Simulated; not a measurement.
Reactions of `B[SiH2]CS`.

Program: an electronic-structure code. Geometries: PBE0-D4/def2-TZVP. ΔE: electronic, gas phase. CCSD(T)/CBS is the MP2 limit (def2-TZVPP, def2-QZVPP) plus CCSD(T) − MP2 in def2-TZVPP, frozen cores. This one scheme is used for every species. DFT in def2-TZVPP. For Br outer-core shells are correlated without core-valence functions, which leaves a few kJ/mol of doubt a bond. Scalar relativity is left out up to krypton. One conformer a species, not always the lowest.

```
                                                 reaction  r2SCAN-D4 (eV)  HF/CBS(def2) (eV)  B2PLYP (eV)  CCSD(T)/CBS(def2) (eV)
                  `B[SiH2]CS` + HCl → `B[SiH2]Cl` + CH₃SH           -1.08              -1.25        -1.11                   -1.05
                  `B[SiH2]CS` + `SS` → `SC[SiH2]SS` + BH₃           -0.77              -0.79        -0.79                   -0.82
`B[SiH2]CS` + `BO[SiH](C)F` → `BBO[SiH](C)F` + `[SiH3]CS`           -0.06              -0.05        -0.06                   -0.03
`B[SiH2]CS` + `FC1N[SiH2]1` → `BN1[SiH2]C1F` + `[SiH3]CS`           -1.65              -1.70        -1.71                   -1.65
                   `B[SiH2]CS` + NH₃ → `B[SiH2]N` + CH₃SH           -0.50              -0.68        -0.55                   -0.48
                  `B[SiH2]CS` + HBr → `B[SiH2]Br` + CH₃SH           -1.06              -1.22        -1.08                   -1.05
          `B[SiH2]CS` + `CC(N)F` → `BNC(C)F` + `[SiH3]CS`           -1.72              -1.71        -1.77                   -1.72
                 `B[SiH2]CS` + `BO` → `BO[SiH2]B` + CH₃SH           -0.89              -1.17        -0.96                   -0.90
            `B[SiH2]CS` + `CNCN` → `BN(C)CN` + `[SiH3]CS`           -1.92              -1.76        -1.94                   -1.90
                    `B[SiH2]CS` + H–F → `B[SiH2]CF` + H₂S            0.48               0.34         0.47                    0.62
```

Largest T1 diagnostic: 0.014, for `BN1[SiH2]C1F`.

Wall times of runs on species here (2 to 14 atoms): PBE0-D4/def2-TZVPP single point (25 runs), 0.15 to 6 s each; r2SCAN-D4/def2-TZVPP single point (25 runs), 0.45 to 9.5 s each; CCSD(T)/def2-QZVPP single point (9 runs), 0.75 to 37 s each; MP2/def2-QZVPP single point (16 runs), 7.5 to 39 s each; CCSD(T)/def2-TZVPP single point (25 runs), 0.25 s to 18 min each; PBE0-D4/def2-TZVP vibrational analysis (21 runs), 1.2 s to 3.8 min each. They ran on 2 to 4 threads of various AMD EPYC, Arm Neoverse and Intel Xeon processors (where recorded). Some hosts were shared, so the times are rough. The program was a development build.
